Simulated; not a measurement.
All-electron atom: neutral neodymium in [Xe] 4f4 6s2. Method: Dirac Kohn-Sham, LDA (Slater exchange, Perdew-Wang correlation), spin-unpolarised, spherical densities, finite nucleus; open shells are shared between the two j in proportion to 2j + 1; Fermi nuclear charge, rms radius 4.9123 fm; computed with a radial shooting solver on a logarithmic mesh with Libxc functionals.

Radial electron density D(r) = 4 pi r^2 rho(r):

```
   r/bohr * D(r) (the largest magnitude, 101, reaches the edge; | marks zero)
0.0008349 |*
 0.001141 | *
 0.001546 |   *
 0.002112 |     *
 0.002885 |        *
  0.00391 |             *
 0.005342 |                    *
 0.007298 |                            *
  0.00989 |                                    *
  0.01351 |                                          *
  0.01846 |                                           *
  0.02502 |                                       *
  0.03418 |                                      *
  0.04669 |                                            *
  0.06328 |                                                      *
  0.08645 |                                                     *
   0.1181 |                                           *
   0.1601 |                                           *
   0.2187 |                                                *
   0.2987 |                               *
   0.4049 |                  *
   0.5531 |                     *
   0.7556 |               *
    1.024 |       *
    1.399 |    *
    1.911 |  *
     2.59 |*
    3.539 *
    4.835 *
    6.552 *
    8.951 *
    12.23 *
```

D(r) has 4 maxima, at r = 0.0165, 0.0731, 0.205, 0.567 bohr, and minima at 0.0321, 0.135, 0.411 bohr, inside which lie 2.02, 11.23, 29.12 electrons.

The calculation behind this took 0.16 s of wall time on one thread of Intel Xeon Platinum 8375C. The host was shared with other jobs, which can slow a run.
